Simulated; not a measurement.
# FHPTe−: structure from calculated spectroscopic constants

These gas-phase data were calculated for one isomer of FHPTe− at B3LYP-D3(BJ)/def2-SVPD (harmonic, unscaled wavenumbers; equilibrium rotational constants with average atomic masses):

| Quantity | Value |
| --- | --- |
| rotational constants | 16.62, 1.862, 1.705 GHz |
| all wavenumbers above 1500 cm⁻¹ | 1728 |

Candidates:

(1) `F[P-][TeH]`, a singlet
(2) `F[Te][PH-]`, a singlet
(3) `FP[Te-]`, a singlet

Problem. Assign the data to one candidate and say why.

Solution. Candidate (1). No mode falls between 2250 and 2520 cm⁻¹, where the P–H stretch of (2), (3) would stand.

The same quantities for all candidates:

```
     rotational constants (GHz)  wavenumbers above 1500 cm⁻¹  E above the lowest, B3LYP-D3(BJ)/def2-SVPD (kcal/mol)
(1)         16.62, 1.862, 1.705                         1730                                                   28.8
(2)         9.033, 2.703, 2.115                         2257                                                   22.1
(3)          18.15, 1.802, 1.66                         2274                                                    0.0
```

Each candidate is one conformer. Atoms past krypton carry core potentials. Programs: an electronic-structure code.

Time and hardware: 6 timed runs behind this (inputs of 4 atoms) took 11 to 35 s of wall time each (median 26 s), on 2 threads of Arm Neoverse V2. Launch command: `dft run input.yaml --threads 2 --pin off --max-ram 4350MiB --events-out events.jsonl --progress --plain --runs-dir runs`. The hosts were shared, and the program was a development build.
